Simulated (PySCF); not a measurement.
Compound: Cu(NH3)(vinyl), C2H6CuN (singlet state).
Geometry (PBE0-D3(BJ)/def2-SVP, Å), atoms numbered from 1 in this order:
```
atom  x, y, z in Å
Cu1   -0.0712   -0.3383    0.3954
N2    -0.0748   -0.3368    2.3715
H3    -0.4046   -1.2223    2.7588
H4    -0.6760    0.3956    2.7512
H5     0.8610   -0.1777    2.7481
C6    -0.0653   -0.3194   -1.4875
C7     0.2064    0.7414   -2.2654
H8    -0.3053   -1.2405   -2.0470
H9     0.4625    1.7277   -1.8556
H10    0.1919    0.6936   -3.3652
```

Computed with TDDFT PBE0/def2-SVPD, vertical, gas phase, core orbitals frozen in the response (PySCF).

Transition dipole moments from the ground state, in atomic units and in the frame of the coordinates above (overall signs are arbitrary), for the states with f of 0.002 or more among the lowest 11:

```json
{"state": "S1", "E (hartree)": "0.1454", "μx": "0.025", "μy": "0.105", "μz": "-0.906"}
{"state": "S2", "E (hartree)": "0.1572", "μx": "0.134", "μy": "-0.035", "μz": "0.000"}
{"state": "S3", "E (hartree)": "0.1757", "μx": "0.857", "μy": "-0.219", "μz": "0.001"}
{"state": "S4", "E (hartree)": "0.1806", "μx": "-0.127", "μy": "-0.502", "μz": "-0.032"}
{"state": "S7", "E (hartree)": "0.1838", "μx": "0.170", "μy": "0.671", "μz": "0.079"}
{"state": "S9", "E (hartree)": "0.2000", "μx": "0.106", "μy": "0.397", "μz": "-0.572"}
{"state": "S11", "E (hartree)": "0.2091", "μx": "0.075", "μy": "0.274", "μz": "-0.818"}
```

What oscillator strength does each state have?

f = (2/3) ΔE |μ|² with ΔE in hartree (27.2114 eV).

```tsv
state	|μ|² (au)	|μ| (D)	f
S1	0.832	2.32	0.081
S2	0.019	0.35	0.002
S3	0.783	2.25	0.092
S4	0.269	1.32	0.032
S7	0.485	1.77	0.059
S9	0.496	1.79	0.066
S11	0.749	2.20	0.104
```

Which bond between heavy atoms lies closest to the direction of the S11 transition dipole?

Cu1–C6 and Cu1–N2, at 19° from it; next C6–C7 at 35°.

What angle do the transition dipoles of S1 and S3 make?

|cos θ| = |μa·μb| / (|μa| |μb|) = 0.00, so θ ≈ 90° (taken between 0 and 90°, since the signs are arbitrary).

What peak molar absorption coefficient would the strongest computed level give as a lone Gaussian band 0.4 eV wide at half height?

ε(max) = 2.175×10⁸ f / FWHM, with the width in cm⁻¹. S11: 2.175×10⁸ × 0.1044 / 3226 ≈ 7000 L mol⁻¹ cm⁻¹.

On Intel Xeon at 2.50 GHz, one thread, no GPU, on a shared host, this took 53 s wall (with the writing of density and orbital grids) and 0.64 GiB of memory at its peak.
